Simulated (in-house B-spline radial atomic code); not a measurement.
Radial electron density of Db+, [Rn] 5f14 6d2 7s2. All numbers are computed (scalar-relativistic (X2C) PBE0, spin-polarised, spherical fractional occupations, exact exchange averaged over the configuration; Fermi nucleus of rms radius 5.95995 fm) with a radial B-spline atomic code at the basis-set limit, not measured.

One-electron X2C: radii and densities carry no picture-change correction, so inner-shell <1/r> comes out high (for 1s by about 2 % at Z = 33, 5 % at 54, 10 % at 75, 30 % at 118) and <r> low.

Columns: r (bohr), 4πr²n(r) (electrons per bohr), bar.

```
 0.00019    15.43 ###
 0.00024     20.1 ####
0.000303    25.81 #####
0.000382    32.73 #######
0.000482    41.15 ########
0.000608    51.26 ###########
0.000766    63.17 #############
0.000967    77.18 ################
 0.00122    93.07 ###################
 0.00154    110.6 #######################
 0.00194    128.9 ##########################
 0.00245      147 ##############################
 0.00308    162.7 #################################
 0.00389    174.3 ####################################
 0.00491    179.1 #####################################
 0.00619    175.5 ####################################
  0.0078    164.2 ##################################
 0.00984    148.9 ###############################
  0.0124    137.6 ############################
  0.0157      140 #############################
  0.0197    160.2 #################################
  0.0249    192.2 #######################################
  0.0314    214.6 ############################################
  0.0396    208.4 ###########################################
  0.0499    180.8 #####################################
   0.063    168.4 ###################################
  0.0794    192.1 #######################################
     0.1    212.2 ###########################################
   0.126    182.4 #####################################
   0.159    141.6 #############################
   0.201    150.4 ###############################
   0.253    158.7 #################################
    0.32    111.2 #######################
   0.403    66.37 ##############
   0.508    61.13 #############
   0.641    57.25 ############
   0.809    40.57 ########
    1.02    25.84 #####
    1.29    15.53 ###
    1.62    8.223 ##
    2.05    3.923 #
    2.58    2.103 
    3.25    1.114 
     4.1   0.4357 
    5.18   0.1049 
    6.53  0.01403 
    8.23 0.0008826 
    10.4 2.121e-05
```

On this grid the curve has 4 maxima, near 0.00491, 0.0314, 0.1, 0.253 bohr.

The 7s down radial function P(r) = rR(r), positive near the nucleus:

| r (bohr) | P |
| --- | --- |
| 0.00019 | 0.02388 |
| 0.000303 | 0.03082 |
| 0.000482 | 0.03878 |
| 0.000766 | 0.04771 |
| 0.00122 | 0.05715 |
| 0.00194 | 0.06552 |
| 0.00308 | 0.06972 |
| 0.00491 | 0.0642 |
| 0.0078 | 0.04142 |
| 0.0124 | -0.003736 |
| 0.0197 | -0.05993 |
| 0.0314 | -0.08054 |
| 0.0499 | -0.004374 |
| 0.0794 | 0.1075 |
| 0.126 | 0.01924 |
| 0.201 | -0.1526 |
| 0.32 | 0.09241 |
| 0.508 | 0.1381 |
| 0.809 | -0.302 |
| 1.29 | -0.03919 |
| 2.05 | 0.5803 |
| 3.25 | 0.5955 |
| 5.18 | 0.207 |
| 8.23 | 0.02021 |

Timing: the calculation behind this took 1.8 s of wall time on one thread (processor not recorded).
